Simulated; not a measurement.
Reaction (formal exchange of groups at a Ge–C bond): `C#[C][GeH2][SiH3]` + `FCF` → `F[CH](F)[GeH2][SiH3]` + `C#C`

Program: an electronic-structure code. Geometries: PBE0-D4/def2-TZVP. ΔE: electronic, gas phase. CCSD(T)/CBS is the MP2 limit (def2-TZVPP, def2-QZVPP) plus CCSD(T) − MP2 in def2-TZVPP, frozen cores. This one scheme is used for every species. DFT in def2-TZVPP. For Ge outer-core shells are correlated without core-valence functions, which leaves a few kJ/mol of doubt a bond. Scalar relativity is left out up to krypton. One conformer a species, not always the lowest.

`C#[C][GeH2][SiH3]`:

```xyz
10

C    -1.562    0.427    2.244
C    -0.858   -0.144    1.449
Ge    0.257   -0.980    0.155
Si    0.750    0.610   -1.548
H    -2.185    0.924    2.952
H    -0.495   -2.198   -0.402
H     1.530   -1.464    0.868
H     1.446    1.779   -0.953
H    -0.511    1.059   -2.191
H     1.628   -0.013   -2.573
```

`FCF`:

Cartesian coordinates in Å:
```
F -0.708 -0.807 0.749
C -0.025 0.028 -0.064
F 1.185 0.273 0.487
H 0.122 -0.464 -1.030
H -0.574 0.970 -0.143
```

`F[CH](F)[GeH2][SiH3]`:

Z-matrix (Å, degrees):
```
C
F 1 1.363
Ge 1 2.002 2 110.0
F 1 1.363 2 107.3 3 119.6
H 1 1.095 2 107.5 3 -125.1
Si 3 2.378 1 109.0 2 58.9
H 3 1.538 1 106.8 2 -179.2
H 3 1.538 1 106.8 2 -63.0
H 6 1.485 3 109.7 1 59.9
H 6 1.486 3 109.2 1 179.6
H 6 1.485 3 109.7 1 -60.7
```

`C#C`:

Cartesian coordinates in Å:
```
C -0.564 -0.175 0.099
C 0.564 0.175 -0.099
H -1.566 -0.487 0.276
H 1.566 0.487 -0.276
```

| species | r2SCAN energy (Eh) |
| --- | --- |
| `C#[C][GeH2][SiH3]` | -2446.19197 |
| `FCF` | -238.98563 |
| `F[CH](F)[GeH2][SiH3]` | -2607.85094 |
| `C#C` | -77.30716 |

**Question.** Work out ΔE.

**Answer.** ΔE = (-2607.85094) + (-77.30716) − (-2446.19197) − (-238.98563) = 0.01950 Eh = +51.2 kJ/mol. CCSD(T)/CBS gives +55.7 kJ/mol.

Largest T1 diagnostic among the species: 0.013.

In def2-TZVPP, CCSD(T) changes the Hartree–Fock value by −10.8 kJ/mol (the triples alone add −0.9 kJ/mol) and MP2 changes it by −4.8 kJ/mol. From PBE to PBE0 (25 % exact exchange), in def2-TZVPP and without D4, ΔE moves by +6.8 kJ/mol.

Wall times of runs on species here (4 to 11 atoms): PBE0-D4/def2-TZVPP single point (4 runs), 0.4 to 6 s each on 2 to 4 threads; PBE0-D4/def2-TZVP vibrational analysis (2 runs), 6 to 7 s each on 2 threads; PBE0-D4/def2-TZVP relaxation (4 runs), 2.4 to 22 s each on 2 to 4 threads, plus one NVIDIA H100 GPU for one of the runs; CCSD(T)/def2-QZVPP single point (2 runs), 10 to 17 s each on 2 threads. They ran on AMD EPYC 7R13 or Arm Neoverse V1 (where recorded). Some hosts and some GPUs were shared with other jobs. The program was a development build.
